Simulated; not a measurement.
Relaxation of Cu(C2H4)(SH) (C₂H₅CuS) with RKS PBE0-D4/def2-SVP.

```sh
$ dft run in.yaml --threads 4 --pin off --events-out ev --progress --plain --max-ram 3916MiB
```

```yaml
crystal:
  periodic: [false, false, false]
  atoms:
    - {symbol: Cu, position_ang: [0.120860, 0.035320, -0.815370]}
    - {symbol: C, position_ang: [0.339270, -0.597570, 1.044420]}
    - {symbol: C, position_ang: [-0.109930, 0.700180, 1.031520]}
    - {symbol: H, position_ang: [-0.344390, -1.416720, 1.221510]}
    - {symbol: H, position_ang: [1.384800, -0.817950, 1.209620]}
    - {symbol: H, position_ang: [0.574710, 1.522700, 1.185550]}
    - {symbol: H, position_ang: [-1.154580, 0.924740, 1.198800]}
    - {symbol: S, position_ang: [0.207150, 0.045890, -2.924910]}
    - {symbol: H, position_ang: [-1.017890, -0.396600, -3.151140]}
basis:
  gaussian: {orbitals: def2-SVP}
hamiltonian: {xc: pbe0, dispersion: d4}
scf: {omitted_lower_state_checks: [starts]}
output: {orbitals: {seedname: orbitals}}
relax: {f_tol: 0.02, max_steps: 100}
```

Hardware: 4 threads of Arm Neoverse V1 on a shared host. Wall time 11 s.

Positions (Å) and forces (eV/Å) at steps 1, 2, 3, 4, 5 of 5:

```xyz
9
step=1 energy=-57608.0817 eV
Cu    0.121    0.035   -0.815   -0.058   -0.026   -0.447
C     0.339   -0.598    1.044   -0.082    0.217    0.583
C    -0.110    0.700    1.032    0.061   -0.211    0.588
H    -0.344   -1.417    1.222   -0.333   -0.424   -0.083
H     1.385   -0.818    1.210    0.536   -0.132   -0.082
H     0.575    1.523    1.186    0.342    0.433   -0.086
H    -1.155    0.925    1.199   -0.525    0.125   -0.089
S     0.207    0.046   -2.925    0.877    0.309   -0.314
H    -1.018   -0.397   -3.151   -0.818   -0.292   -0.071
9
step=2 energy=-57608.1502 eV
Cu    0.130    0.036   -0.808    0.039    0.007   -0.521
C     0.339   -0.600    1.072   -0.064    0.063    0.307
C    -0.113    0.701    1.057   -0.012   -0.075    0.308
H    -0.351   -1.441    1.187   -0.041   -0.024    0.009
H     1.400   -0.833    1.189    0.078    0.000    0.010
H     0.575    1.545    1.162    0.060    0.045    0.011
H    -1.177    0.937    1.161   -0.045   -0.009    0.008
S     0.229    0.048   -2.937    0.247    0.085   -0.092
H    -1.032   -0.392   -3.084   -0.261   -0.091   -0.040
9
step=3 energy=-57608.1701 eV
Cu    0.140    0.038   -0.838    0.018    0.005   -0.122
C     0.340   -0.598    1.089   -0.033    0.057    0.098
C    -0.112    0.700    1.074    0.012   -0.059    0.100
H    -0.353   -1.441    1.201    0.019    0.042   -0.025
H     1.404   -0.831    1.211   -0.034    0.022   -0.024
H     0.577    1.546    1.183   -0.013   -0.040   -0.023
H    -1.179    0.935    1.173    0.042   -0.023   -0.024
S     0.229    0.045   -2.979   -0.049   -0.016    0.020
H    -1.047   -0.393   -3.114    0.039    0.012    0.000
9
step=4 energy=-57608.1647 eV rejected
Cu    0.182    0.054   -0.845   -0.086   -0.028   -0.028
C     0.335   -0.590    1.095    0.260   -0.613    0.019
C    -0.109    0.693    1.081   -0.216    0.618    0.002
H    -0.361   -1.431    1.176   -0.002   -0.050    0.002
H     1.397   -0.823    1.222    0.029   -0.038    0.018
H     0.579    1.536    1.195    0.008    0.045    0.019
H    -1.176    0.922    1.150   -0.034    0.051   -0.001
S     0.213    0.044   -2.982    0.050    0.015   -0.052
H    -1.059   -0.404   -3.092   -0.009   -0.002    0.020
9
step=5 energy=-57608.1716 eV
Cu    0.151    0.042   -0.844   -0.003   -0.001   -0.013
C     0.339   -0.597    1.096    0.002    0.000   -0.005
C    -0.111    0.699    1.082   -0.003   -0.002   -0.004
H    -0.354   -1.440    1.191   -0.001    0.006    0.003
H     1.402   -0.830    1.213   -0.001    0.005    0.006
H     0.578    1.544    1.187    0.004   -0.005    0.005
H    -1.178    0.933    1.164    0.003   -0.004    0.003
S     0.224    0.045   -2.983   -0.007   -0.002    0.007
H    -1.050   -0.397   -3.107    0.006    0.002   -0.002
```
